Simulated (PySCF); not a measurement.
## Telling isomers of C8H11N apart by NMR

[PySCF 2.14.0 with density-fitted response routines: PBE0/pcSseg-1 with gauge-including orbitals; structure optimised with GFN2-xTB; no solvent model; no relativistic terms; a single conformation; one averaged value for each set of equivalent atoms]

Referencing at the same level of theory: 1H, 13C vs TMS. Where no couplings were computed, multiplicities follow the n + 1 count of equivalent neighbours, and m marks all less simple cases (inequivalent or close neighbours, rings, F or P nearby). Shifts are as computed. Against solution values, carbons near 30 ppm lie about +3 ppm off and those near 130 ppm about +5 ppm. Of 1211 compounds with measured shifts, 218 miss one by over three times the rms of a fit or turn the order of signals round; such compounds aren't used in these exercises. OH and NH positions are gas-phase values without hydrogen bonding to other molecules.

(1) Tabulate the signals of `C=C/C=C\C(=C)/C=N\C`, `C#C[C@@H]1C[C@@H]2CC[C@H]1N2`, `Cc1ccc(CN)cc1`, `N#C[C@@H]1C[C@@H]2CC[C@H]1C2` and their relative energies.

(2) What is the quickest way to tell C#C[C@@H]1C[C@@H]2CC[C@H]1N2 from Cc1ccc(CN)cc1?

(3) What is the quickest way to tell C=C/C=C\C(=C)/C=N\C from Cc1ccc(CN)cc1?

(4) What is the quickest way to tell C=C/C=C\C(=C)/C=N\C from C#C[C@@H]1C[C@@H]2CC[C@H]1N2?

Answers

(1) 
```json
{"SMILES": "C=C/C=C\\C(=C)/C=N\\C", "carbon types": "1×C 4×CH 2×CH2 1×CH3", "δC": "169.4, 146.3, 141.5, 141.1, 135.5, 128.4, 128.2, 44.2", "δH": "8.51 (s, 1H), 7.57 (m, 1H), 6.36 (m, 1H), 6.23 (m, 1H), 5.63 (br s, 1H), 5.56 (m, 1H), 5.54 (m, 1H), 5.19 (br s, 1H), 3.81 (s, 3H)", "E rel. (kcal/mol)": "61.8"}
{"SMILES": "C#C[C@@H]1C[C@@H]2CC[C@H]1N2", "carbon types": "1×C 4×CH 3×CH2", "δC": "93.0, 76.1, 63.6, 60.2, 42.4, 34.7, 33.2, 29.4", "δH": "3.51 (m, 1H), 3.44 (m, 1H), 2.79 (m, 1H), 2.55 (m, 1H), 2.13 (m, 1H), 1.49 (d, 1H), 1.47 (m, 1H), 1.38 (m, 1H), 1.26 (m, 1H), 1.08 (m, 1H), 0.55 (br s, 1H)", "E rel. (kcal/mol)": "50.4"}
{"SMILES": "Cc1ccc(CN)cc1", "carbon types": "2×C 4×CH 1×CH2 1×CH3", "δC": "150.6, 141.3, 135.2, 132.6, 54.2, 23.9", "δH": "7.47 (m, 2H), 7.39 (m, 2H), 3.76 (s, 2H), 2.48 (s, 3H), 0.64 (br s, 2H)", "E rel. (kcal/mol)": "0.0"}
{"SMILES": "N#C[C@@H]1C[C@@H]2CC[C@H]1C2", "carbon types": "1×C 3×CH 4×CH2", "δC": "127.6, 43.7, 40.7, 40.4, 39.6, 32.1, 30.1, 27.6", "δH": "2.51 (m, 1H), 2.29 (m, 1H), 2.16 (m, 1H), 2.16 (m, 1H), 2.02 (m, 1H), 1.67 (m, 1H), 1.60 (m, 1H), 1.41 (m, 1H), 1.37 (m, 1H), 1.29 (m, 1H), 1.16 (m, 1H)", "E rel. (kcal/mol)": "7.0"}
```

Energies are electronic energies at PBE0/pcSseg-1 on these geometries, without zero-point or thermal terms, each for the one conformer computed, which needn't be the lowest.

(2) Count the carbon signals: 8 against 6. The first has an sp3 CH bonded to N at 63.6 ppm, the second a methyl carbon on an aromatic ring (CH3) at 23.9 ppm. Their most deshielded carbons lie at 93.0 and 150.6 ppm. In the proton spectra the most deshielded non-exchanging signals are 3.51 (m, 1H) and 7.47 (m, 2H).

(3) Count the carbon signals: 8 against 6. The first has a terminal =CH2 carbon at 128.4 ppm, the second an sp3 CH2 bonded to N, on an aromatic ring at 54.2 ppm. Their most deshielded carbons lie at 169.4 and 150.6 ppm. In the proton spectra the most deshielded non-exchanging signals are 8.51 (s, 1H) and 7.47 (m, 2H).

(4) Both give the same number of carbon signals, but DEPT or the intensities differ. The first has a C=N carbon (CH) at 169.4 ppm, the second an sp3 CH bonded to N at 63.6 ppm. Their most deshielded carbons lie at 169.4 and 93.0 ppm. In the proton spectra the most deshielded non-exchanging signals are 8.51 (s, 1H) and 3.51 (m, 1H).

Time and hardware: 4 timed runs behind this (PBE0/pcSseg-1 NMR shielding; inputs of 20 atoms) took 30 to 87 s of wall time each, on one thread of Arm Neoverse N1 (where recorded). Some hosts were shared with other jobs, which can slow a run.
